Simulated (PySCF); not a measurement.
Effect of structural changes

Computed, not measured: quadratic response CAM-B3LYP/aug-cc-pVDZ first hyperpolarisability, Taylor convention, gas phase (PySCF). Geometry: PBE0-D3(BJ)/def2-SVP.

Each molecule in one low-energy conformer.

The calculation is non-relativistic, which matters for the atoms heavier than Zn.

(1) How does the norm of the vector part βᵢ = ⅓ Σⱼ (βᵢⱼⱼ + βⱼᵢⱼ + βⱼⱼᵢ) of the static first hyperpolarisability change along this series?
- CB(C)C(F)=C=C=C=CF (H replaced by B(CH3)2)
- C[Se]C(F)=C=C=C=CF (H replaced by SeCH3)
- FC=C=C=C=C(F)[SiH3] (H replaced by SiH3)
- N#CC(F)=C=C=C=CF (H replaced by CN)
- FC=C=C=C=C(F)C(F)(F)F (H replaced by CF3)
- CSC(F)=C=C=C=CF (H replaced by SCH3)
- CC(F)=C=C=C=CF (H replaced by CH3)

## Answers

(1) 
```tsv
molecule	static β vector norm (au)	static β HRS (au)	S1 (eV)
CB(C)C(F)=C=C=C=CF	504	224	3.16
C[Se]C(F)=C=C=C=CF	326	182	3.08
FC=C=C=C=C(F)[SiH3]	259	109	3.51
N#CC(F)=C=C=C=CF	165	80	3.36
FC=C=C=C=C(F)C(F)(F)F	316	124	3.58
CSC(F)=C=C=C=CF	376	173	3.12
CC(F)=C=C=C=CF	186	80	3.64
```
The norm of the vector part βᵢ = ⅓ Σⱼ (βᵢⱼⱼ + βⱼᵢⱼ + βⱼⱼᵢ) of the static first hyperpolarisability is lowest for N#CC(F)=C=C=C=CF and highest for CB(C)C(F)=C=C=C=CF.

Time and hardware: 7 timed runs behind this (inputs of 10 to 17 atoms) needed 23 to 79 s of wall time each (median 61 s), on one thread of various AMD EPYC, Arm Neoverse and Intel Xeon processors. The hosts were shared, so the times are rough.
